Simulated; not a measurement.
Cost and result up the ladder for TaCp2(SMe)2 (C12H16S2Ta) (31 atoms). Total charge 0; doublet. Geometry: PBE-D4/def2-SVP.

Cartesian coordinates in Å:
```
C -0.837 -1.233 2.135
C -0.892 0.151 2.462
C 0.457 0.615 2.627
C 1.344 -0.476 2.377
C 0.531 -1.624 2.074
C -0.995 1.836 -0.665
C -0.204 1.325 -1.749
C 1.165 1.544 -1.443
C 1.252 2.190 -0.172
C -0.089 2.392 0.298
C 1.958 -1.648 -2.350
C -2.844 -1.011 -1.009
S 2.138 -1.334 -0.556
S -1.112 -1.612 -0.979
Ta 0.246 0.016 0.290
H -1.693 -1.880 1.917
H -1.803 0.752 2.574
H 0.761 1.630 2.907
H 2.438 -0.457 2.441
H 0.900 -2.618 1.801
H -2.089 1.863 -0.617
H -0.586 0.810 -2.637
H 2.020 1.238 -2.057
H 2.177 2.485 0.337
H -0.381 2.908 1.219
H 0.941 -2.031 -2.567
H 2.718 -2.401 -2.636
H 2.128 -0.729 -2.950
H -3.477 -1.816 -1.432
H -2.959 -0.111 -1.649
H -3.213 -0.773 0.010
```

The program on 2 threads of AMD EPYC 7R13 on a shared host and a share (18 GiB) of an NVIDIA H100 80GB HBM3. Times are rough, and most runs start from the orbitals of an earlier one. ωB97M-V/def2-TZVP serves as the yardstick here, not as an exact answer. Differences are given only for rows in sets of like size (and for xTB, whose basis is part of the method), since another set adds its own error. Binding counts from free atoms at the same level (C triplet, S triplet, Ta quartet, H doublet; other spins of the atoms weren't run), without zero-point energy or a counterpoise term.

In the def2 sets Ta takes a core potential; there is no spin–orbit coupling. Correlated methods freeze 22 core orbitals; core or outer-core shells of Ta are correlated, in sets that lack core-valence functions. Single mean-field runs in def2-TZVP are fitted with def2-universal-jkfit. No other spin state of charge 0 was run. Another isomer (doublet) lies 0.68 eV lower at PBE0-D4/def2-TZVP; other spin states weren't run for this one.

Correlated methods converge slowly with the basis.

```csv
level,functions,binding energy per atom (eV),difference from ωB97M-V/def2-TZVP (eV)
PBE-D4/def2-SVP,316,4.82,–
MP2/def2-TZVP,582,4.63,0.00
ωB97M-V/def2-TZVP,582,4.63,0.00
PBE-D4/def2-TZVP (with forces),582,4.77,0.14
PBE0-D4/def2-TZVP,582,4.69,0.06
r2SCAN-D4/def2-TZVP,582,4.66,0.03
PBE0-D4/def2-SVP,316,4.73,–
```

Question: Estimate how long each takes.

Answer: PBE0-D4/def2-SVP 5.5 s; PBE-D4/def2-TZVP (with forces) 6.5 s; PBE-D4/def2-SVP 6.5 s; PBE0-D4/def2-TZVP 7.5 s; r2SCAN-D4/def2-TZVP 7.5 s; MP2/def2-TZVP 8.5 s; ωB97M-V/def2-TZVP 17 s. On shared hardware such times vary by a factor of up to 3.
